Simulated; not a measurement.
Harmonic frequencies (cm⁻¹) at PBE0-D4/def2-TZVP from the program: 113, 186, 316, 439, 446, 478, 520, 580, 607, 615, 666, 707, 850, 916, 924, 943, 986, 1079, 1142, 1272, 2245, 2251, 2266, 2274, 2546, 2628, 3145.

Q: Which molecule is it?
A. `BC1[SiH2][SiH2]1`
B. `[SiH3][SiH]1BC1`
C. `B1[SiH2]C[SiH2]1`
D. `C[SiH]1B[SiH2]1`

A: A.

Wall-clock times of runs on species here: PBE0-D4/def2-TZVP vibrational analysis (4 runs), 2.8 to 3.6 min each. They ran on 2 threads of Arm Neoverse V1 or Arm Neoverse V2. Shared hosts; development build.
